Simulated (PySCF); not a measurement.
Job file and geometry (Å, from GFN2-xTB) of an NMR shielding run on `InChI=1S/C5H16AsBO/c1-3-4-7(6)5-8-2/h7H,3-5H2,1-2,6H3/t7-/m1/s1`, PySCF, GIAO PBE0/pcSseg-1 NMR shielding, non-relativistic, gas phase; density fitting, a coarse starting grid and PySCF grid level 2 are the driver's defaults:

```
$ OMP_NUM_THREADS=1 python probes_run.py task.json out

{"job": {"kind": "nmr", "xc": "PBE0", "basis": "pcSseg-1"}, "charge": 0, "multiplicity": 1}
C     -3.433591     0.366697    -0.771970
C     -2.301060    -0.208057     0.071076
C     -1.072341     0.702552     0.112476
B      0.086746     0.178477     1.109011
As     0.529172    -1.874329     0.422067
C      1.554334     0.842110     0.859173
O      2.218019     0.029554    -0.118276
C      3.451027     0.548895    -0.542070
H     -4.283407    -0.312847    -0.799174
H     -3.099797     0.538662    -1.793201
H     -3.767136     1.316361    -0.358608
H     -2.658251    -0.379854     1.090363
H     -2.004250    -1.185654    -0.346848
H     -0.692161     0.813146    -0.908774
H     -1.397779     1.697923     0.425527
H     -0.229523     0.034982     2.244709
H      0.686826    -2.194230    -1.013677
H      1.748999    -2.610241     0.821886
H     -0.348512    -3.071334     0.663695
H      2.180387     0.882732     1.763384
H      1.488224     1.869372     0.475991
H      3.316647     1.517881    -1.039002
H      3.878463    -0.162959    -1.247359
H      4.137228     0.679926     0.304288
```

**Question.** Write the output of this run.

**Answer.** 
```
coarse grid: 83144 points
cycle   1  E = -2535.0351074413  dE = -2.146e-01  |g| = 9.683e-01  |ddm| = 4.169e+00
cycle   2  E = -2534.9485458034  dE =  8.656e-02  |g| = 1.086e+00  |ddm| = 1.692e+00
cycle   3  E = -2535.1530182157  dE = -2.045e-01  |g| = 2.065e-01  |ddm| = 1.134e+00
cycle   4  E = -2535.1597763336  dE = -6.758e-03  |g| = 6.999e-02  |ddm| = 1.784e-01
cycle   5  E = -2535.1605336170  dE = -7.573e-04  |g| = 1.096e-02  |ddm| = 6.074e-02
cycle   6  E = -2535.1605592549  dE = -2.564e-05  |g| = 3.719e-03  |ddm| = 1.329e-02
cycle   7  E = -2535.1605622822  dE = -3.027e-06  |g| = 6.147e-04  |ddm| = 3.729e-03
final grid: 177488 points
cycle   8  E = -2535.1605865913  dE = -5.727e-08  |g| = 6.960e-04  |ddm| = 2.591e-03
cycle   9  E = -2535.1605865317  dE =  5.959e-08  |g| = 8.805e-04  |ddm| = 1.514e-03
cycle  10  E = -2535.1605867025  dE = -1.709e-07  |g| = 5.213e-05  |ddm| = 8.197e-04
cycle  11  E = -2535.1605867031  dE = -5.257e-10  |g| = 1.982e-05  |ddm| = 6.198e-05
converged SCF energy = -2535.1605867031

GIAO shielding tensors (ppm)
atom      isotropic    diamagn.    paramagn.     s11        s22        s33       span
  0 C      165.866     244.283     -78.416    151.309    158.382    187.908     36.600
  1 C      153.912     248.823     -94.911    141.765    152.732    167.238     25.473
  2 C      158.197     251.545     -93.349    141.099    155.690    177.802     36.703
  3 B      100.722     182.561     -81.839     71.154    102.868    128.144     56.990
  4 As    1760.141    2878.122   -1117.981   1715.766   1745.692   1818.965    103.199
  5 C      114.789     249.931    -135.141     81.819     96.901    165.648     83.829
  6 O      295.528     405.188    -109.660    238.008    299.208    349.367    111.358
  7 C      122.938     241.568    -118.630     91.216     92.439    185.158     93.942
  8 H       30.477      26.876       3.601     25.601     27.740     38.090     12.489
  9 H       30.760      29.285       1.474     26.619     29.452     36.208      9.589
 10 H       30.717      28.202       2.515     26.662     28.656     36.834     10.172
 11 H       30.093      31.620      -1.527     24.981     30.905     34.395      9.414
 12 H       30.881      33.599      -2.717     24.207     32.087     36.350     12.142
 13 H       30.818      34.968      -4.150     27.206     31.557     33.691      6.485
 14 H       31.015      33.421      -2.406     26.485     30.349     36.212      9.727
 15 H       28.095      30.153      -2.058     25.624     27.509     31.152      5.528
 16 H       28.457      31.628      -3.171     21.857     23.371     40.141     18.284
 17 H       28.420      30.401      -1.981     20.658     23.386     41.215     20.557
 18 H       28.365      30.010      -1.646     20.694     23.003     41.397     20.703
 19 H       28.450      31.939      -3.489     24.978     27.133     33.239      8.262
 20 H       28.924      33.610      -4.686     25.221     28.677     32.873      7.652
 21 H       28.362      29.017      -0.655     24.124     26.029     34.933     10.809
 22 H       28.061      28.994      -0.933     23.677     25.363     35.143     11.466
 23 H       28.473      27.774       0.699     24.410     25.884     35.123     10.713
```

Relativistic effects, spin–orbit coupling among them, are left out; they matter for As and for the light atoms bonded to it.

Size and cost of the density-fitted run: 240 basis functions, 45 s wall time on 1 thread of an Arm Neoverse V2, shared host; peak memory 1 GiB.
